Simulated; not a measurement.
Isoelectronic series with 9 electrons, all held in the configuration [He] 2s2 2p5, which need not be the ground one along the series. Method: Dirac Kohn-Sham, PBE, spin-unpolarised, spherical densities, finite nucleus; open shells are shared between the two j in proportion to 2j + 1; Fermi nuclear charge, rms radius of each element as measured or else 0.836 A^(1/3) + 0.57 fm; computed with a radial shooting solver on a logarithmic mesh with Libxc functionals. Total energies (hartree) and orbital eigenvalues (hartree):

ion,E (hartree),2p3/2,2p1/2,2s1/2,1s1/2
F,-99.74436,-0.40753,-0.40987,-1.09875,-24.37773
Cl8+,-433.54048,-13.84917,-13.91796,-15.98835,-108.8137
Mn16+,-1012.12645,-43.43048,-43.84687,-47.34801,-258.7508
As24+,-1841.07852,-89.10567,-90.55204,-95.54213,-475.7129
Nb32+,-2928.89362,-150.9634,-154.7359,-161.2980,-762.1829
In40+,-4287.34550,-229.1428,-237.4102,-245.6563,-1121.629
La48+,-5932.2309,-323.8281,-339.9609,-350.0375,-1558.721
Tb56+,-7884.4852,-435.2480,-464.2573,-476.3500,-2079.658
Ta64+,-10171.7996,-563.6774,-612.8209,-627.1534,-2692.634
Tl72+,-12831.4983,-709.4382,-789.0969,-805.9342,-3408.713
Ac80+,-15914.0536,-872.9022,-997.9015,-1017.481,-4242.746
Bk88+,-19490.4999,-1054.490,-1246.206,-1268.601,-5215.537
Db96+,-23662.9333,-1254.675,-1544.589,-1569.190,-6356.536

Run times: 13 timed runs behind this needed 0.04 s of wall time each, on one thread (processor not recorded).
